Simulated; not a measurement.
`C[O][Sn]([O]C)([O]C)[O]C` and `C[O][Sn]([NH]C(C)C)([O]C)[O]C` differ in one atom or group.

PBE0-D4/def2-TZVP geometries, multiplicity 1. Each molecule was computed in one conformer, which needn't be the lowest.

Elements past krypton have def2 core potentials.

```csv
property,`C[O][Sn]([O]C)([O]C)[O]C`
size of the dipole moment (ωB97M-V/def2-TZVPP) / D,0.00
HOMO energy (PBE/def2-TZVPP) / eV,-6.40
HOMO energy (PBE0/def2-TZVPP) / eV,-8.04
LUMO energy (ωB97M-V/def2-TZVPP) / eV,0.63
HOMO energy (B3LYP/def2-TZVPP) / eV,-7.79
LUMO energy (PBE/def2-TZVPP) / eV,-2.41
```

(1) What does the change do to each property? (Best estimate.)

Results:

(1) The program gave:
```tsv
property	`C[O][Sn]([NH]C(C)C)([O]C)[O]C`	shift
size of the dipole moment (ωB97M-V/def2-TZVPP) / D	2.18	2.18
HOMO energy (PBE/def2-TZVPP) / eV	-5.66	0.74
HOMO energy (PBE0/def2-TZVPP) / eV	-7.05	0.99
LUMO energy (ωB97M-V/def2-TZVPP) / eV	0.98	0.35
HOMO energy (B3LYP/def2-TZVPP) / eV	-6.82	0.97
LUMO energy (PBE/def2-TZVPP) / eV	-1.93	0.48
```

With PBE0 the HOMO rises by 0.99 eV and the LUMO rises by 0.47 eV, so the gap narrows by about 0.52 eV. PBE moves the HOMO by 0.74 eV and ωB97M-V by 1.05 eV.

B3LYP here is the variant with VWN-RPA as its local correlation; programs differ in this.

Positive LUMOs are unbound, so they and the gaps depend on the basis.

Wall-clock times of runs on species here (21 to 28 atoms): PBE0-D4/def2-TZVPP single point (2 runs), 2.2 to 2.4 s each; PBE0-D4/def2-TZVP relaxation (2 runs), 17 to 19 s each. They ran on one NVIDIA H100 GPU, with 4 to 11 threads of AMD EPYC 7R13 (where recorded). Some hosts and some GPUs were shared, and the program was a development build.
